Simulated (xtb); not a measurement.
Someone meant to run GFN2-xTB in xtb on water (H2O), singlet, at a GFN2-xTB geometry, atoms displaced at random by about 0.06 Å a coordinate.

xtb was given this input:
```
$ xtb mol.xyz --gfn 2 --chrg 0 --uhf 0 --opt --iterations 3 --json

# file mol.xyz
3

O     -0.08088192    -0.01116064     0.07411066
H      0.09337997     0.86460946    -0.49762285
H     -0.08676325    -0.93529400    -0.51316651
```

What the program printed (banner, timings and long lists left out):

```
          :  Hamiltonian                  GFN2-xTB          :
          :  restarted?                      false          :
          :  GBSA solvation                  false          :
          :  PC potential                    false          :
          :  electronic temp.          300.0000000     K    :
          :  accuracy                    1.0000000          :
          :  -> integral cutoff          0.2500000E+02      :
          :  -> integral neglect         0.1000000E-07      :
          :  -> SCF convergence          0.1000000E-05 Eh   :
          :  -> wf. convergence          0.1000000E-03 e    :
          :  Broyden damping             0.4000000          :
          :  net charge                          0          :
          :  unpaired electrons                  0          :
          ...................................................

 iter      E             dE          RMSdq      gap      omega  full diag
   1     -5.0568385 -0.505684E+01  0.405E+00   10.27       0.0  T
   2     -5.0608694 -0.403091E-02  0.210E+00    9.76       1.0  T
   3     -5.0612320 -0.362589E-03  0.587E-01    9.52       1.0  T

   *** convergence criteria cannot be satisfied within 3 iterations ***

         #    Occupation            Energy/Eh            Energy/eV
      -------------------------------------------------------------
         1        2.0000           -0.6581557             -17.9093
         2        2.0000           -0.5580853             -15.1863
         3        2.0000           -0.4909955             -13.3607
         4        2.0000           -0.4320083             -11.7555 (HOMO)
         5                         -0.0822525              -2.2382 (LUMO)
         6                          0.0795608               2.1650
      -------------------------------------------------------------
                  HL-Gap            0.3497557 Eh            9.5173 eV
ERROR STOP

Error termination. Backtrace:
             Fermi-level           -0.2571304 Eh           -6.9969 eV

########################################################################
[ERROR] Program stopped due to fatal error
-3- Single point calculation terminated
-2- xtb_calculator_singlepoint: Electronic structure method terminated
-1- scf: Self consistent charge iterator did not converge
########################################################################

abnormal termination of xtb
```

What went wrong, and how is it mended?

--iterations 3 is too few SCF cycles. The run doesn't converge: `-1- scf: Self consistent charge iterator did not converge`. Mend: leave the default.
```diff
-$ xtb mol.xyz --gfn 2 --chrg 0 --uhf 0 --opt --iterations 3 --json
+$ xtb mol.xyz --gfn 2 --chrg 0 --uhf 0 --opt --json
```
The mended run converges to -5.07054 Eh.
